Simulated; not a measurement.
Correlation energies from several functionals, in hartree. Species: Ne6+ [He] 2s2; Co4+ [Ar] 3d5; Cd2+ [Kr] 4d10. Calculated with a radial shooting solver on a logarithmic mesh with Libxc functionals: non-relativistic Kohn-Sham, r2SCAN, spin-polarised, spherical densities, point nucleus; meta-GGA in the generalised Kohn-Sham scheme. Every spin shell is full or empty, so the densities are truly spherical. Functionals are evaluated on that one density, not self-consistently.

| functional | Ne6+ | Co4+ | Cd2+ |
|---|---|---|---|
| PW92 | -0.33360 | -2.0656 | -4.4738 |
| VWN5 | -0.33518 | -2.0760 | -4.4937 |
| Chachiyo | -0.32778 | -2.0262 | -4.4149 |
| PBE | -0.10410 | -1.0450 | -2.4946 |
| P86 | -0.13599 | -1.1857 | -2.8181 |
| AM05 | -0.29285 | -1.8988 | -4.1684 |
| TPSS | -0.10602 | -1.0495 | -2.4964 |
| SCAN | -0.10670 | -1.0328 | -2.4743 |
| r2SCAN | -0.10706 | -1.0405 | -2.4871 |
| B95 | -0.14414 | -1.2580 | -3.0342 |

Run times: 3 timed runs behind this took 0.09 to 0.21 s of wall time each, on one thread (processor not recorded).
